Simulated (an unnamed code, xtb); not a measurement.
# Relative energy of two structures of CH8AlBSi

Structure a: `B[CH2][AlH][SiH3]`, a singlet. Structure b: a singlet given by its coordinates. Both are isolated molecules in the gas phase, relaxed with B3LYP-D3(BJ)/def2-SVP; the shapes shown needn't be the lowest conformers.

a (Å):

```xyz
12

C     0.7377    2.7321    0.6731
Al   -1.1576    3.2372    0.3182
B     1.3392    2.5784   -0.7124
Si   -2.5206    1.7777   -1.1079
H     1.1325    1.5809   -1.3669
H     0.5314    1.7789    1.1999
H     1.9489    3.4856   -1.2324
H     1.1485    3.4992    1.3453
H    -1.7226    4.5381    1.0299
H    -2.2858    2.1234   -2.5468
H    -3.9891    1.8993   -0.8509
H    -2.1380    0.3423   -0.9294
```

b (Å):

```json
{"atom": "C", "x (Å)": "-0.1552", "y (Å)": "-1.1101", "z (Å)": "1.1902"}
{"atom": "Al", "x (Å)": "-0.7484", "y (Å)": "0.5721", "z (Å)": "2.2650"}
{"atom": "B", "x (Å)": "-1.3112", "y (Å)": "-0.1698", "z (Å)": "0.2946"}
{"atom": "Si", "x (Å)": "-0.1331", "y (Å)": "-1.2497", "z (Å)": "-0.7698"}
{"atom": "H", "x (Å)": "0.4425", "y (Å)": "1.5980", "z (Å)": "2.4351"}
{"atom": "H", "x (Å)": "-1.9376", "y (Å)": "0.4244", "z (Å)": "3.2898"}
{"atom": "H", "x (Å)": "0.8929", "y (Å)": "-0.8406", "z (Å)": "1.4011"}
{"atom": "H", "x (Å)": "-0.4786", "y (Å)": "-2.0134", "z (Å)": "1.7199"}
{"atom": "H", "x (Å)": "-2.4350", "y (Å)": "-0.5575", "z (Å)": "0.4833"}
{"atom": "H", "x (Å)": "-1.1277", "y (Å)": "1.0542", "z (Å)": "0.4187"}
{"atom": "H", "x (Å)": "1.1988", "y (Å)": "-0.8366", "z (Å)": "-1.2790"}
{"atom": "H", "x (Å)": "-0.5305", "y (Å)": "-2.5992", "z (Å)": "-1.2405"}
```

Close contacts (Å): C1–Al2 2.08, C1–B3 1.74, C1–Si4 1.97, Al2–B3 2.18, B3–Si4 1.92, C1–H7 1.10, C1–H8 1.10, Al2–H5 1.58, Al2–H6 1.58, Al2–H10 1.95, B3–H9 1.20, B3–H10 1.24, Si4–H11 1.48, Si4–H12 1.48.

Problem. Estimate E(b) − E(a) at the level CCSD(T)/def2-SVP + ΔMP2/def2-TZVPP.

Solution. Too close to call at this level: CCSD(T)/def2-SVP + ΔMP2/def2-TZVPP gives E(b) − E(a) = +0.78 kcal/mol.

How the difference moves with the method:

```tsv
level	geometry	E(b) − E(a) (kcal/mol)	departure from the last row (kcal/mol)	job, with rough time for the two
B3LYP-D3(BJ)/def2-SVP	B3LYP-D3(BJ)/def2-SVP	+3.27	+2.49	optimisation, 2.4 min
HF/def2-SVP	B3LYP-D3(BJ)/def2-SVP	+16.78	+16.00	part of the CCSD(T) run
MP2/def2-SVP	B3LYP-D3(BJ)/def2-SVP	−1.14	−1.92	part of the CCSD(T) run
CCSD(T)/def2-SVP	B3LYP-D3(BJ)/def2-SVP	+1.69	+0.91	single point
CCSD(T)/def2-SVP + ΔMP2/def2-TZVPP	B3LYP-D3(BJ)/def2-SVP	+0.78		single point, 26 s
```

The largest departure from CCSD(T)/def2-SVP + ΔMP2/def2-TZVPP is that of HF/def2-SVP, 16.00 kcal/mol. Levels run at GFN2-xTB geometries aren't shown. The last row adds to CCSD(T) the change of the MP2 difference between the two basis sets, here −0.91 kcal/mol.

With harmonic frequencies from B3LYP-D3(BJ)/def2-SVP (ideal gas, rigid rotor, one conformer each, 400 K, 1 atm): on the last row, ΔE + ΔZPE = +1.85 kcal/mol. A mode under 50 cm⁻¹ makes harmonic enthalpies and free energies unreliable, so none is given.

The correlated steps freeze 12 core orbitals. Codes used: unnamed code; the last row on 2 threads of Arm Neoverse V1 on a shared host.
